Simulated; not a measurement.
The numbers below are computed, except where a source is named.
Question: All-electron atom: Db III in [Hg] 5f14 6p5 6d2 7s1 6f1 (not the ground configuration). Code: a radial shooting solver on a logarithmic mesh with Libxc functionals. Model: Dirac Kohn-Sham, PBEsol, spin-unpolarised, spherical densities, point nucleus; open shells fill j = l - 1/2 first. Some entries of the table are withheld. Estimate them.

| orbital | occ. | eigenvalue (eV) | r(max) (bohr) |
|---|---|---|---|
| 1s1/2 | 2 | -161790.7 | 0.006167 |
| 2s1/2 | 2 | -31897.59 | 0.03896 |
| 2p1/2 | 2 | -30852.22 | 0.02652 |
| 2p3/2 | 4 | -23262.56 | 0.03735 |
| 3s1/2 | 2 | -8395.667 | 0.1113 |
| 3p1/2 | 2 | -7927.569 | 0.1021 |
| 3p3/2 | 4 | -6119.001 | 0.1233 |
| 3d3/2 | 4 | -5431.855 | 0.09370 |
| 3d5/2 | 6 | -5100.122 | 0.09904 |
| 4s1/2 | 2 | -2319.688 | 0.2465 |
| 4p1/2 | 2 | -2102.428 | 0.2416 |
| 4p3/2 | 4 | -1600.721 | 0.2810 |
| 4d3/2 | 4 | -1273.435 | 0.2672 |
| 4d5/2 | 6 | -1187.586 | 0.2778 |
| 4f5/2 | 6 | -756.3896 | 0.2295 |
| 4f7/2 | 8 | -731.8721 | 0.2340 |
| 5s1/2 | 2 | -575.4658 | 0.4964 |
| 5p1/2 | 2 | -483.6237 | 0.5047 |
| 5p3/2 | 4 | -347.7279 | 0.5815 |
| 5d3/2 | 4 | -217.3083 | 0.6090 |
| 5d5/2 | 6 | -197.5922 | 0.6321 |
| 6s1/2 | 2 | (1) | 1.021 |
| 6p1/2 | 2 | -79.7850 | 1.092 |
| 6p3/2 | 3 | -56.1807 | 1.299 |
| 5f5/2 | 6 | -50.2425 | 0.7159 |
| 5f7/2 | 8 | -46.8735 | 0.7309 |
| 6d3/2 | 2 | -24.9757 | 1.644 |
| 7s1/2 | 1 | -24.5790 | 2.377 |
| 6d5/2 | 0 | -23.1931 | 1.733 |
| 6f5/2 | 1 | -6.4815 | (2) |
| 6f7/2 | 0 | -6.4401 | (3) |

Answer: 
(1) 6s1/2 eigenvalue (eV): -108.9966
(2) 6f5/2 r(max) (bohr): 4.422
(3) 6f7/2 r(max) (bohr): 4.482

The calculation behind this took 0.23 s of wall time on one thread (processor not recorded).
